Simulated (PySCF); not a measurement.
An unknown is described by computed data only.

Formula: C4H4F3P.

| Item | Value |
| --- | --- |
| Dipole | 1.30 D [CAM-B3LYP/def2-SVPD] |
| 13C NMR | chemical shifts (computed TMS as zero) by class: 184.0 (1 C), 134.8 (1 C), 40.5 (1 C), 26.7 (1 C) ppm [GIAO PBE0/pcSseg-1] |
| 1H NMR | chemical shifts (computed TMS as zero) by class: 2.96 (2 H), 2.47 (2 H) ppm [GIAO PBE0/pcSseg-1] |
| Triplet | lowest triplet excitation (Tamm–Dancoff): 3.31 eV [TDA CAM-B3LYP/def2-SVPD] |
| Rotational structure | rotational constants A, B, C: 4.803, 0.628, 0.619 GHz [GFN2-xTB] |
| Polarisability | 74.7 au [CAM-B3LYP/def2-SVPD] |
| UV, strongest line | among the 8 lowest singlet transitions: S8 at 7.57 eV (164 nm, f = 0.973) [TDDFT CAM-B3LYP/def2-SVPD] |

The electronic properties come from PySCF, for the isolated species, density fitting. Levels stand in brackets. Isolated species at its GFN2-xTB geometry (one conformer only). NMR values are class means; diastereotopic atoms form classes of their own.

Problem. What is the compound? Reason from the data.

Solution. Numbering: `[F:1][C:2]([F:3])([F:4])[CH2:5][CH2:6][C:7]#[P:8]`. 4 carbons fall into 4 classes; from least to most shielded: triply bonded carbon [C7] (184.0 ppm), CF3 carbon [C2] (134.8 ppm), chain CH2 carbon [C5] (40.5 ppm), chain CH2 carbon [C6] (26.7 ppm). Hydrogen classes from least to most shielded: 2 H on a chain CH2 carbon, C6 (2.96 ppm), 2 H on a chain CH2 carbon, C5 (2.47 ppm). The optimised geometry has point group Cs and is an asymmetric top. Structure: `FC(F)(F)CCC#P`. Computed isomers that give other values at the same levels: `C=C/P=C\C(F)(F)F` (13C chemical shifts (computed TMS as zero) by class: 185.8 (1 C), 148.2 (1 C), 137.4 (1 C), 130.7 (1 C) ppm); `C/C=P\C(F)=C(F)F` (13C chemical shifts (computed TMS as zero) by class: 206.2 (1 C), 170.2 (1 C), 139.3 (1 C), 28.4 (1 C) ppm); `FC(F)=C(F)P1CC1` (13C chemical shifts (computed TMS as zero) by class: 172.3 (1 C), 137.2 (1 C), 6.8 (2 C) ppm). The assignments are read from this structure; whether some other isomer fits the data as well wasn't checked.

Shape of the structure used: `[F:1][C:2]([F:3])([F:4])[CH2:5][CH2:6][C:7]#[P:8]`: F1–C2–C5–C6 -60°, C2–C5–C6–C7 180°.

Wall time of the runs with 12 atoms in the input: PBE0/pcSseg-1 NMR shielding (4 runs), 22 to 88 s each; TDDFT CAM-B3LYP/def2-SVPD, 74 s. They ran on one thread of Arm Neoverse N1 (where recorded). Each time covers all that its run computed. Some hosts were shared with other jobs, which can slow a run.
